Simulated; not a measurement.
Results of a calculation; reference values are marked as such.
Task: The mean radii <r> (bohr) of the occupied orbitals of an atom or ion are listed with their occupations. Code: a radial shooting solver on a logarithmic mesh with Libxc functionals. Model: scalar-relativistic Kohn-Sham, AM05, spin-polarised, spherical densities, point nucleus.

orbital  occ.      <r>
1s up       1  0.01504
1s down     1  0.01504
2s up       1  0.06325
2s down     1  0.06325
2p up       3  0.05802
2p down     3  0.05802
3s up       1   0.1632
3s down     1   0.1632
3p up       3   0.1660
3p down     3   0.1660
3d up       5   0.1506
3d down     5   0.1506
4s up       1   0.3567
4s down     1   0.3567
4p up       3   0.3819
4p down     3   0.3819
4d up       5   0.3989
4d down     5   0.3989
4f up       7   0.4071
4f down     7   0.4071
5s up       1   0.7682
5s down     1   0.7679
5p up       3   0.8703
5p down     3   0.8691
5d up       5    1.074
5d down     5    1.067
6s up       1    1.800
6p up       3    2.235
6p down     2    2.265
5f up       1    5.731

Name the element and its charge. Open shells, if any, are filled with parallel spins first.

Result: Z = 86, radon, charge +1: Rn+ in [Xe] 4f14 5d10 6s1 6p5 5f1. The 1s radius gives Z: for a bare nucleus <r> = (2 gamma + 1)/(2Z) with gamma = sqrt(1 - (Z/c)^2), 0.01487 bohr for Z = 86, and screening makes it slightly larger (0.01504 here). The occupations add up to 85, and the charge is Z minus that.

The calculation behind this took 0.32 s of wall time on one thread (processor not recorded).
